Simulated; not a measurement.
Results of a calculation; reference values are marked as such.
Species: Hg V. Configuration: [Xe] 4f14 5d8. Code: a radial shooting solver on a logarithmic mesh with Libxc functionals. Model: Dirac Kohn-Sham, exchange-only PBE, spin-unpolarised, spherical densities, finite nucleus; open shells fill j = l - 1/2 first; Fermi nuclear charge, rms radius 5.4648 fm.

Normalised radial functions P(r) = r R(r) (large component), r in bohr:

r	4f7/2	5p3/2	6p1/2
0.001539	0.0000	0.0034	0.0061
0.001792	0.0000	0.0045	0.0072
0.002069	0.0000	0.0059	0.0085
0.002409	0.0000	0.0078	0.0100
0.002804	0.0000	0.0103	0.0120
0.003239	0.0000	0.0133	0.0141
0.00377	0.0000	0.0174	0.0169
0.004354	0.0000	0.0223	0.0200
0.005069	0.0000	0.0290	0.0240
0.005901	0.0000	0.0375	0.0288
0.006815	0.0000	0.0475	0.0342
0.007934	0.0001	0.0607	0.0408
0.009236	0.0001	0.0768	0.0486
0.01067	0.0002	0.0953	0.0571
0.01242	0.0003	0.1183	0.0671
0.01446	0.0005	0.1450	0.0780
0.0167	0.0009	0.1733	0.0889
0.01944	0.0015	0.2054	0.1002
0.02263	0.0026	0.2380	0.1104
0.02613	0.0043	0.2666	0.1177
0.03042	0.0073	0.2905	0.1212
0.03541	0.0122	0.3024	0.1181
0.0409	0.0196	0.2967	0.1070
0.04761	0.0318	0.2663	0.0846
0.05543	0.0509	0.2052	0.0503
0.06402	0.0780	0.1169	0.0074
0.07452	0.1199	-0.0053	-0.0456
0.08607	0.1762	-0.1382	-0.0971
0.1002	0.2581	-0.2764	-0.1432
0.1166	0.3672	-0.3832	-0.1686
0.1347	0.4979	-0.4251	-0.1629
0.1568	0.6633	-0.3795	-0.1186
0.1826	0.8501	-0.2306	-0.0367
0.2108	1.0346	-0.0092	0.0626
0.2455	1.2182	0.2622	0.1654
0.2858	1.3669	0.4989	0.2338
0.33	1.4541	0.6181	0.2404
0.3842	1.4727	0.5763	0.1725
0.4473	1.4107	0.3500	0.0369
0.5165	1.2847	0.0031	-0.1239
0.6013	1.0988	-0.4215	-0.2814
0.7	0.8834	-0.8059	-0.3773
0.8085	0.6763	-1.0548	-0.3783
0.9412	0.4760	-1.1516	-0.2732
1.096	0.3100	-1.0824	-0.0755
1.265	0.1909	-0.9062	0.1613
1.473	0.1044	-0.6674	0.4135
1.701	0.0535	-0.4464	0.6094
1.981	0.0235	-0.2577	0.7337
2.306	0.0090	-0.1295	0.7560
2.663	0.0031	-0.0584	0.6876
3.1	0.0008	-0.0212	0.5459
3.609	0.0002	-0.0062	0.3747
4.168	0.0000	-0.0016	0.2265
4.852	0.0000	-0.0003	0.1124
5.648	0.0000	0.0000	0.0460
6.523	0.0000	0.0000	0.0161
7.594	0.0000	0.0000	0.0042

4f7/2: eigenvalue -143.05 eV, 0 radial nodes, <r> = 0.485 bohr, 90 % of the charge inside 0.776 bohr. 5p3/2: eigenvalue -109.74 eV, 3 radial nodes at r = 0.0741, 0.212, 0.517 bohr, <r> = 1.05 bohr, 90 % of the charge inside 1.52 bohr. 6p1/2 (empty): eigenvalue -35.793 eV, 4 radial nodes at r = 0.0655, 0.193, 0.463, 1.15 bohr, <r> = 2.43 bohr, 90 % of the charge inside 3.45 bohr.

The calculation behind this needed 0.18 s of wall time on one thread (processor not recorded).
